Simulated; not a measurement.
Polarisabilities and homonuclear dispersion coefficients (atomic units). All-electron calculation, scalar-relativistic Kohn-Sham, exchange-only LDA, spin-polarised, spherical densities, finite nucleus; open shells are filled with parallel spins first (spin-orbit coupling, left out, can overturn this in heavy ions); Fermi nuclear charge, rms radius of each element as measured or else 0.836 A^(1/3) + 0.57 fm. Program: a radial shooting solver on a logarithmic mesh with Libxc functionals. Response by self-consistent Sternheimer equations with the Hartree and adiabatic exchange-only LDA kernel, the relativistic mass of each level held fixed and spin-orbit coupling left out. For heavy and open-shell atoms this level of theory can miss by tens of per cent. "Uncoupled" leaves out the induced potential. Quadrupole and octupole values are given only where no p, d or f shell is open.

Rn: configuration [Rn]; alpha1 (bohr^3) 38.18; alpha1, uncoupled 65.27; alpha2 (bohr^5) 350.0; alpha3 (bohr^7) 7062; C6 477.7; C8 22400; recommended alpha1 35 +/- 2
Co2+: configuration [Ar] 3d7; alpha1 (bohr^3) 4.021; alpha1, uncoupled 5.089; C6 11.61
Fm: configuration [Rn] 5f12 7s2; alpha1 (bohr^3) 121.5; alpha1, uncoupled 223.5; C6 1717; recommended alpha1 113 +/- 20
Cu3+: configuration [Ar] 3d8; alpha1 (bohr^3) 1.744; alpha1, uncoupled 2.158; C6 4.089
Bh: configuration [Rn] 5f14 6d5 7s2; alpha1 (bohr^3) 56.91; alpha1, uncoupled 120.7; C6 735.6; recommended alpha1 38 +/- 4

Recommended values: Schwerdtfeger and Nagle, table of static dipole polarisabilities (2023 update), measured or computed.

Time and hardware: 5 timed runs behind this needed 0.62 to 2.3 s of wall time each (median 1.8 s), on one thread (processor not recorded).
